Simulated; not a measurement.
Reactions of C$_{8}$H$_{18}$, SMILES `CCC(C)(C)C(C)C`.

Gas-phase electronic energies from the program, PBE0-D4/def2-TZVP geometries. CBS: MP2 limit from def2 TZ/QZ plus the TZ coupled-cluster correction, frozen cores. This one scheme is used for every species. One conformer a species, not always the lowest.

(1) Order these by ΔE at CCSD(T)/CBS, lowest first. (Estimate.)
A. `CCC(C)(C)C(C)C` + `CC1COC1` → `CC1(C)COC1` + `CC(C)C(C)(C)C`
B. `CCC(C)(C)C(C)C` + `C=CS` → `C=CSCC` + `CC(C)C(C)C`
C. `CCC(C)(C)C(C)C` + `C=C(O)C=N` → `C=C(C=N)OC` + `CCC(C)C(C)C`
D. `CCC(C)(C)C(C)C` + H₂ → `CCC(C)C(C)C` + CH₄
E. `CCC(C)(C)C(C)C` + `CO[SiH](N)Cl` → `CN[SiH](Cl)OC` + `CC(C)C(C)(C)C`
F. `CCC(C)(C)C(C)C` + CH₄ → `CC(C)C(C)(C)C` + ethane

Largest T1 diagnostic: 0.013, for `C=C(O)C=N`.

Results:

(1) D (-63.7 kJ/mol), A (-15.7 kJ/mol), B (-4.6 kJ/mol), F (+5.7 kJ/mol), E (+34.9 kJ/mol), C (+82.3 kJ/mol).

Wall times of runs on species here: PBE0-D4/def2-TZVP vibrational analysis (8 runs), 0.15 s to 3.8 min each. They ran on 2 to 4 threads of various AMD EPYC, Arm Neoverse and Intel Xeon processors (where recorded), plus one NVIDIA H100 GPU for one of the runs. Some shared hosts and GPUs; development build.
